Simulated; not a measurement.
`CN(C)[SiH2]S`, relaxed with RKS PBE0-D4/def2-TZVP from a PBE-D4/def2-SVP geometry. The force threshold is 0.005 eV/Å; the program also tests the step.

The species carries charge 0 and has multiplicity 1.

Start:

```xyz
14

C     0.858   -0.245   -1.375
N     0.304   -0.377   -0.040
C    -0.741   -1.377    0.074
Si    0.428    0.940    1.096
S    -0.760    2.727    0.704
H     1.693    0.486   -1.380
H     0.106    0.097   -2.129
H     1.264   -1.221   -1.730
H    -1.090   -1.460    1.123
H    -0.361   -2.380   -0.232
H    -1.632   -1.157   -0.567
H     0.053    0.369    2.434
H     1.829    1.475    1.046
H    -1.951    2.123    0.975
```

```csv
step,energy (eV),largest force (eV/Å),largest move (Å)
1,-22415.6444,0.602,0.000
2,-22415.7070,0.313,0.039
3,-22415.7142,0.093,0.029
4,-22415.7144,0.072,0.035
5,-22415.7153,0.017,0.018
6,-22415.7154,0.009,0.005
7,-22415.7154,0.002,0.005
```

End:

```xyz
14

C     0.851   -0.241   -1.364
N     0.309   -0.371   -0.032
C    -0.737   -1.359    0.074
Si    0.430    0.920    1.081
S    -0.752    2.676    0.690
H     1.665    0.487   -1.376
H     0.096    0.085   -2.094
H     1.255   -1.202   -1.706
H    -1.087   -1.436    1.106
H    -0.362   -2.346   -0.225
H    -1.602   -1.127   -0.564
H     0.048    0.373    2.406
H     1.812    1.457    1.039
H    -1.926    2.084    0.965
```

It took 31 s on 4 threads of an Arm Neoverse V2 on a shared host, with 0.63 GiB of host memory at the peak.
